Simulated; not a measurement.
Two structures of CH5BClN, closed shell, reached by relaxing down either side of one saddle point (PBE0-D4/def2-TZVP). Energies are electronic, without zero-point energy. Computed with an electronic-structure code (basis: def2-TZVPP and def2-QZVPP); correlated methods freeze the cores. Extrapolation: Hartree–Fock as exp(−7.88 √X), correlation as X^−2.97. First:

```xyz
9
angstrom
B -0.3841 -0.1880 -0.2716
C 0.4679 1.1010 -0.0345
N -0.1876 -1.3834 0.4079
H 0.5274 -1.4940 1.1055
Cl -1.6964 -0.1505 -1.4827
H 0.9482 1.4169 -0.9651
H -0.1748 1.9310 0.2728
H 1.2440 0.9711 0.7235
H -0.7447 -2.2042 0.2443
```

Second:

```xyz
9
angstrom
B -1.3863 -1.3174 -0.7082
C 0.9940 1.3109 0.3539
N -0.9787 -2.2112 0.0383
H 0.8326 0.2713 0.6383
Cl -1.9449 -0.0924 -1.7310
H 1.2324 1.3643 -0.7082
H 0.0897 1.8862 0.5511
H 1.8200 1.7238 0.9324
H -0.6588 -2.9356 0.6334
```

(1) Which bonds change from the first to the second?

(2) Give the saddle point's structure and its height above each. (Judge from chemistry; the value comes from the calculation.)

No T1 diagnostic of these runs exceeds 0.013.

Answers

(1) CH₅BClN ([CH3][B]([NH2])[Cl]) → BNHCl ([NH][B][Cl]) + CH₄; bonds formed: C2–H4; bonds broken: B1–C2, N3–H4.

(2) Computed: 3.674 eV above the first and 1.869 eV above the second (CCSD(T) at an estimated basis limit (MP2 extrapolated from triple and quadruple zeta, plus CCSD(T) − MP2 in triple zeta)).
B1  (-0.571, -0.463, -0.325)
C2  (0.545, 0.908, 0.116)
N3  (-0.255, -1.525, 0.408)
H4  (0.500, -0.279, 0.567)
Cl5  (-1.694, 0.073, -1.574)
H6  (0.980, 1.120, -0.858)
H7  (-0.186, 1.652, 0.422)
H8  (1.366, 0.949, 0.848)
H9  (-0.685, -2.436, 0.396)
(Å)

Labels in which every atom is bracketed show which atoms are joined, not bond orders.

For scale, one of the runs: CCSD(T)/def2-TZVPP, 205 basis functions, launched by `dft run in.yaml --threads 4 --pin off --events-out ev --progress --plain --max-ram 9574MiB`. Time: 40 s of wall clock on 4 CPU threads of an Arm Neoverse V1; the host was shared. Peak host memory: 2.7 GiB.
